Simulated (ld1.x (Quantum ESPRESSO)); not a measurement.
## Plane-wave convergence, RRKJ potential for Pm (Z = 61)

* Element: promethium
* Generator: ld1.x (Quantum ESPRESSO) 7.5
* Type: norm-conserving RRKJ (Kleinman–Bylander form)
* Functional: PBEsol
* Relativity: scalar-relativistic
* Frozen core: [Kr] 4d10
* Valence charge: 15
* Reference configuration: 4f5 5s2 5p6 5d0 6s0.5 6p0 (charge +1.5)
* Partial waves: 5p (bound): rc 2.40 bohr; 5d (bound, empty): rc 3.50 bohr; 4f (bound): rc 1.60 bohr; 5s (bound): rc 2.55 bohr
* Local potential: the s channel
* Core correction: a·sin(br)/r model core, default radius (core density twice the valence density)
* rho0: 0.01

Occupied shells without a wave of their own: 6s. They enter only through the test configuration that unscreens the potential, and ld1.x also counts them in the model core charge.

The pseudo-atom Hamiltonian at the reference potential is diagonalised in spherical Bessel functions j_l(qr) that vanish at 20 bohr, with q² up to the cutoff. All-electron valence levels (Ry): 5p -2.3639, 6p -0.5444, 5d -0.7584, 4f -0.8521, 5s -3.7791, 6s -0.7954.

Q: How do the lowest levels (Ry) of each channel move with the cutoff, and are there ghosts?

A:

```tsv
cutoff (Ry)	p #1	p #2	d #1	f #1	s #1	s #2	Σ f·Δε (mRy)
8	-2.3284	-0.5201	-0.7462	-0.1944	-3.7634	-0.9526	3538.4
15	-2.3607	-0.5218	-0.7584	-0.1965	-3.7775	-0.9601	3301.8
25	-2.3638	-0.5227	-0.7584	-0.1969	-3.7787	-0.9625	3277.9
40	-2.3639	-0.5227	-0.7584	-0.1992	-3.7791	-0.9626	3265.0
60	-2.3639	-0.5227	-0.7584	-0.5482	-3.7791	-0.9626	1519.8
90	-2.3639	-0.5227	-0.7584	-0.8502	-3.7791	-0.9626	9.8
120	-2.3639	-0.5227	-0.7584	-0.8518	-3.7791	-0.9626	1.7
180	-2.3639	-0.5227	-0.7584	-0.8521	-3.7791	-0.9626	0.2
400	-2.3639	-0.5227	-0.7584	-0.8521	-3.7791	-0.9626	0.0
```

Result: no extra level below or beside the all-electron valence levels (p, d, f, s tested); 10 mRy is reached at 90 Ry and 1 mRy at 140 Ry.

The potential misses its own reference levels by up to 2.3 eV, so it is not fit for use. ld1.x takes every shell without a wave as core, so the model core holds the 6s electrons as well and exchange and correlation see them twice. This cancels in the reference configuration, but the file is broken for other ones, and its errors say nothing about a proper core correction. Its largest configuration-test error is +1956 meV.

Run time: the calculation behind this took 2.4 s of wall time on one thread (processor not recorded).
